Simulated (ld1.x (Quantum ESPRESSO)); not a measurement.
LDA (PZ) RRKJ dataset for Bi, scalar-relativistic all-electron reference.

* Element: bismuth (Bi)
* Generator: ld1.x (Quantum ESPRESSO) 7.5
* Type: norm-conserving RRKJ (Kleinman–Bylander form)
* Functional: LDA (PZ)
* Relativity: scalar-relativistic
* Frozen core: [Xe] 4f14
* Valence charge: 15
* Reference configuration: 5d10 6s2 6p3
* Partial waves: 6s (bound): rc 1.80 bohr; 5d (bound): rc 1.95 bohr; 6p (bound): rc 2.30 bohr
* Local potential: the p channel
* Core correction: Bessel-smoothed model core, default radius (core density twice the valence density)

Question: Is a potential produced?

Answer: No. ld1.x (Quantum ESPRESSO) 7.5 stopped with "compute_phi: phi has nodes before r_c": the RRKJ expansion in Bessel functions gave a pseudo-wave with a node inside its radius. Before that it printed "This function has    1 nodes for 0 < r <    1.788".

Timing: the run behind this lasted 0.12 s of wall time on one thread (processor not recorded).
